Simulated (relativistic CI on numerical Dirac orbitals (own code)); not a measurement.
Electric-dipole lines of Bh LVII

Computed by Dirac-Coulomb-Breit CI, orbitals from a KLI potential per configuration, QED by a radiative potential, unscaled Slater integrals (own radial code, finite nucleus).

Configuration list (outside the closed core [Ar] 3d10): 4s²4p⁶4d¹⁰4f⁵, 4s²4p⁶4d⁹4f⁶, 4s²4p⁶4d¹⁰4f⁴5s, 4s²4p⁵4d¹⁰4f⁶, 4s²4p⁶4d¹⁰4f⁴5p, 4s²4p⁶4d¹⁰4f³5s², 4s4p⁶4d¹⁰4f⁶, 4s²4p⁶4d¹⁰4f³5s5p, 4s²4p⁶4d¹⁰4f⁴5d, 4s²4p⁶4d¹⁰4f³5s5d, 4s²4p⁶4d¹⁰4f³5p², 4p⁶4d¹⁰4f⁷, 4s²4p⁵4d¹⁰4f⁴5s². Levels of other configurations are missing.

```csv
λ vac (Å),Lower,Upper,A (s⁻¹),E lower (10³ cm⁻¹),E upper (10³ cm⁻¹)
26.057,4s²4p⁶4d¹⁰4f⁵ ⁴G°5/2 [1],4s²4p⁶4d⁹4f⁶ ⁴G5/2 [361],1.09e+12,0.0,3837.7
26.109,4s²4p⁶4d¹⁰4f⁵ ⁴G°5/2 [1],4s²4p⁶4d⁹4f⁶ ⁴G5/2 [355],1.30e+12,0.0,3830.1
26.141,4s²4p⁶4d¹⁰4f⁵ ⁴G°5/2 [1],4s²4p⁶4d⁹4f⁶ ⁴G5/2 [349],3.52e+12,0.0,3825.4
26.302,4s²4p⁶4d¹⁰4f⁵ ⁴G°5/2 [1],4s²4p⁶4d⁹4f⁶ ⁴H7/2 [340],6.10e+11,0.0,3802.0
26.421,4s²4p⁶4d¹⁰4f⁵ ⁴G°5/2 [1],4s²4p⁶4d⁹4f⁶ ⁴F7/2 [330],7.80e+11,0.0,3784.9
26.439,4s²4p⁶4d¹⁰4f⁵ ⁴G°5/2 [1],4s²4p⁶4d⁹4f⁶ ⁴G7/2 [328],6.37e+11,0.0,3782.3
26.465,4s²4p⁶4d¹⁰4f⁵ ⁴G°5/2 [1],4s²4p⁶4d⁹4f⁶ ⁴H7/2 [322],3.51e+12,0.0,3778.6
26.579,4s²4p⁶4d¹⁰4f⁵ ⁴G°5/2 [1],4s²4p⁶4d⁹4f⁶ ⁴G7/2 [314],2.10e+11,0.0,3762.3
27.265,4s²4p⁶4d¹⁰4f⁵ ⁴G°7/2 [2],4s²4p⁶4d⁹4f⁶ ⁴F9/2 [399],2.23e+11,226.8,3894.5
27.316,4s²4p⁶4d¹⁰4f⁵ ⁴G°7/2 [2],4s²4p⁶4d⁹4f⁶ ²H9/2 [391],4.91e+11,226.8,3887.6
27.322,4s²4p⁶4d¹⁰4f⁵ ⁴G°5/2 [1],4s²4p⁶4d⁹4f⁶ ⁴F3/2 [247],8.77e+11,0.0,3660.1
27.367,4s²4p⁶4d¹⁰4f⁵ ⁶H°5/2 [3],4s²4p⁶4d⁹4f⁶ ⁴F7/2 [400],2.14e+11,240.7,3894.8
27.374,4s²4p⁶4d¹⁰4f⁵ ⁴G°5/2 [1],4s²4p⁶4d⁹4f⁶ ⁴F3/2 [241],1.15e+12,0.0,3653.1
27.428,4s²4p⁶4d¹⁰4f⁵ ⁴G°7/2 [2],4s²4p⁶4d⁹4f⁶ ⁴G5/2 [381],3.91e+11,226.8,3872.7
27.633,4s²4p⁶4d¹⁰4f⁵ ⁴G°7/2 [2],4s²4p⁶4d⁹4f⁶ ⁴H9/2 [369],5.85e+11,226.8,3845.6
27.658,4s²4p⁶4d¹⁰4f⁵ ²L°15/2 [6],4s²4p⁶4d⁹4f⁶ ²L17/2 [392],1.28e+11,273.5,3889.1
27.741,4s²4p⁶4d¹⁰4f⁵ ²H°9/2 [7],4s²4p⁶4d⁹4f⁶ ²I11/2 [394],2.08e+11,285.5,3890.3
27.835,4s²4p⁶4d¹⁰4f⁵ ²H°9/2 [7],4s²4p⁶4d⁹4f⁶ ⁴I11/2 [385],1.87e+11,285.5,3878.1
28.036,4s²4p⁶4d¹⁰4f⁵ ²H°9/2 [7],4s²4p⁶4d⁹4f⁶ ⁴G11/2 [371],2.05e+11,285.5,3852.4
28.151,4s²4p⁶4d¹⁰4f⁵ ²L°15/2 [6],4s²4p⁶4d⁹4f⁶ ⁴K17/2 [350],1.33e+11,273.5,3825.8
```

Terms are leading LS components. Brackets give the number of a level in order of energy, since labels repeat. The list gives strong lines, with weight on those to low levels, without lines whose two gauges differ by over a factor of 2.5, among the lowest 400 of 9793 levels, so that lines to higher ones, which can be the strongest, are missing. Levels whose partners in the same complex of configurations lie outside the list can be far off, and so can their lines. Rates are taken at the computed energies, electric ones in the length gauge.

At this charge energies of transitions that change n are usually good to better than 1 %, and those within a shell (Δn = 0) to a few per cent.

LS names give the leading component of a level, which can be under half, so a name can repeat, a term be missing and a line seem to break the LS rules.

The calculation behind this needed 8.2 s of wall time on one thread (processor not recorded).
